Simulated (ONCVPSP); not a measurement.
Building the ONCV potential for Bi (Z = 83) (PBE, scalar-relativistic).

The input file (ONCVPSP 4.0.1):

```
# ATOM AND REFERENCE CONFIGURATION
# atsym  z   nc   nv     iexc    psfile
  Bi 83.00   11    4        4      upf
#
#   n    l    f
    1    0    2.00
    2    0    2.00
    2    1    6.00
    3    0    2.00
    3    1    6.00
    3    2   10.00
    4    0    2.00
    4    1    6.00
    4    2   10.00
    4    3   14.00
    5    0    2.00
    5    1    6.00
    5    2   10.00
    6    0    2.00
    6    1    3.00
#
# PSEUDOPOTENTIAL AND OPTIMIZATION
# lmax
    3
#
#   l,   rc,      ep,       ncon, nbas, qcut
    0    1.60    0.00    5    8    5.20
    1    1.60    0.00    5   10    9.00
    2    1.85    0.00    5    9    8.00
    3    1.65    0.39    3    7    7.80
#
# LOCAL POTENTIAL
# lloc, lpopt,  rc(5),   dvloc0
    4    5    1.05    6.00
#
# VANDERBILT-KLEINMAN-BYLANDER PROJECTORs
# l, nproj, debl
    0    1    2.10
    1    2    1.60
    2    2    3.10
    3    1    1.30
#
# MODEL CORE CHARGE
# icmod, fcfact, rcfact
    3    5.00    1.75
#
# LOG DERIVATIVE ANALYSIS
# epsh1, epsh2, depsh
   -5.00    5.00    0.04
#
# OUTPUT GRID
# rlmax, drl
    6.00    0.01
#
# TEST CONFIGURATIONS
# ncnf
    4
# nvcnf
#   n    l    f
    4
    5    1    6.00
    5    2   10.00
    6    0    2.00
    6    1    2.00
#
    4
    5    1    6.00
    5    2   10.00
    6    0    2.00
    6    1    1.00
#
    4
    5    1    6.00
    5    2   10.00
    6    0    2.00
    6    1    0.00
#
    4
    5    1    6.00
    5    2   10.00
    6    0    0.00
    6    1    5.00
#
```

Command:

```bash
oncvpsp.x < Bi.dat > Bi.out
```

The program printed (shortened: citation, most of the input echo, consistency checks and plot data are left out):

```
ONCVPSP  (Optimized Norm-Conservinng Vanderbilt PSeudopotential)
scalar-relativistic version 4.0.1

#   n    l    f        energy (Ha)
    1    0    2.00    -3.3327542E+03
    2    0    2.00    -5.9879428E+02
    2    1    6.00    -5.1208138E+02
    3    0    2.00    -1.4454215E+02
    3    1    6.00    -1.1977608E+02
    3    2   10.00    -9.4941820E+01
    4    0    2.00    -3.3177485E+01
    4    1    6.00    -2.5065335E+01
    4    2   10.00    -1.5804416E+01
    4    3   14.00    -5.6076719E+00
    5    0    2.00    -5.7986858E+00
    5    1    6.00    -3.5227282E+00
    5    2   10.00    -9.9525491E-01
    6    0    2.00    -5.3201880E-01
    6    1    3.00    -1.6798113E-01

Reference configufation results
  iterations    22
  all-electron total energy (Ha)   -2.15307709D+04

Begin loop to  construct optimized pseudo wave functions
and semi-local pseudopoentials for all angular momenta

Calculating optimized projector #   1

 for l=   0

    Fraction of norm inside rc  0.208056
    Optimizing pswf for qcut=   5.21 a_B^-1,  ecut=  13.55 Ha
    Residual kinetic energy error=  8.61D-04 Ha
 ERROR pspot:  first pseudo wave function has node,          program will stop
 ERROR pspot: try changing psp parameters for this l
```

The run stopped because the optimised pseudo-wave of the first projector has a node, so the radial equation cannot be inverted for a potential.

The run took about 0.19 s on one core of a shared server CPU.
